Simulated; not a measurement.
Isoelectronic series with 63 electrons, each ion in its NIST ground configuration. Calculated with a radial shooting solver on a logarithmic mesh with Libxc functionals: scalar-relativistic Kohn-Sham, PBE, spin-polarised, spherical densities, point nucleus; open shells are filled with parallel spins first (spin-orbit coupling, left out, can overturn this in heavy ions). Total energies (hartree) and mean radii <r> (bohr) (* marks an orbital that is empty in some or all of the ions):

ion             configuration  E (hartree)  6s down*  6s up*   4f up
Eu               [Xe] 4f7 6s2  -10844.3705     4.374   4.216  0.9524
Lu8+   [Kr] 4d10 4f13 5s2 5p2  -14544.3750     2.140   2.127  0.6533
Au16+  [Kr] 4d10 4f14 5s2 5p1  -18923.7012     1.496   1.496  0.4780
Fr24+  [Kr] 4d10 4f14 5s2 5p1  -24026.5260     1.162   1.162  0.3826
Am32+  [Kr] 4d10 4f14 5s2 5p1  -29925.6567    0.9506  0.9507  0.3218
Lr40+  [Kr] 4d10 4f14 5s2 5p1  -36729.4401    0.8007  0.8010  0.2787

Time and hardware: 6 timed runs behind this took 0.27 to 2.9 s of wall time each (median 0.29 s), on one thread of Arm Neoverse V2. The hosts were shared with other jobs.
